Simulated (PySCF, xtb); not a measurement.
Al2(mu-F)2(F)4 (Al2F6), SMILES [F][Al]([F])[F].[F][Al]([F])[F] (of the two monomers; the molecule is their bridged dimer), neutral, multiplicity 1.

Harmonic wavenumbers (cm⁻¹) from GFN2-xTB (xtb 6.7.1) at its own minimum, in rising order: 44, 72, 136, 136, 160, 187, 192, 199, 257, 309, 376, 481, 490, 508, 737, 768, 940, 956.

Task: What does PySCF with r2SCAN-D4/def2-SVP give at its own minimum? (An estimate is asked for; the answer gives what the named calculation found.)

Result: 54, 96, 167, 167, 198, 210, 223, 260, 322, 396, 477, 574, 593, 600, 810, 854, 994, 1007. Paired by order, the mean absolute difference is 59 cm⁻¹ and the zero-point energies are 9.9 and 11.4 kcal/mol.
